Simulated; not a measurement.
C4H9FGeSi, SMILES `[CH3][GeH2][C]#C[SiH](C)F`. The species carries charge 0 and has multiplicity 1.

```xyz
16

C     0.518    1.772   -2.681
Ge    1.789    1.480   -1.235
C     0.973    0.369    0.088
C     0.438   -0.329    0.926
Si   -0.377   -1.410    2.144
C    -2.086   -1.853    1.591
F    -0.462   -0.624    3.535
H     0.962    2.408   -3.448
H    -0.379    2.256   -2.296
H     0.241    0.818   -3.130
H     3.052    0.759   -1.730
H     2.180    2.799   -0.551
H     0.467   -2.607    2.369
H    -2.045   -2.401    0.646
H    -2.583   -2.483    2.332
H    -2.688   -0.954    1.438
```

Question: List the harmonic frequencies (cm⁻¹, unscaled) at PBE0-D4/def2-TZVP. (Estimate.)

Answer: The calculation gave: 5i, 50, 70, 124, 134, 156, 201, 238, 276, 315, 389, 412, 457, 614, 666, 670, 711, 746, 754, 784, 839, 850, 866, 878, 900, 924, 1267, 1280, 1443, 1445, 1454, 1457, 2159, 2161, 2236, 2241, 3053, 3068, 3139, 3145, 3161, 3165.

Wall times of runs on this molecule (16 atoms): PBE0-D4/def2-TZVP relaxation, 36 s; PBE0-D4/def2-TZVP vibrational analysis, 5.2 min. They ran on one NVIDIA H100 GPU, with 3 threads (processor not recorded). Some GPUs were shared with other jobs. The program was a development build.
